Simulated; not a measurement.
Fe2+, configuration [Ne] 3s2 3p5 3d6 4p1 (not the ground configuration). Calculated with a radial shooting solver on a logarithmic mesh with Libxc functionals: non-relativistic Kohn-Sham, r2SCAN, spin-unpolarised, spherical densities, point nucleus; meta-GGA in the generalised Kohn-Sham scheme.

X-ray form factor f0, the Fourier transform of the density (f0(0) = 24):

sin(theta)/lambda (1/angstrom)  f0 (electrons)
0.05                                    23.592
0.1                                     22.526
0.15                                    21.116
0.2                                     19.594
0.25                                    18.062
0.3                                     16.560
0.4                                     13.785
0.5                                     11.496
0.6                                      9.765
0.8                                      7.647
1                                        6.517
1.25                                     5.535
1.5                                      4.648
2                                        3.125

The run behind this took 0.08 s on one thread (processor not recorded).
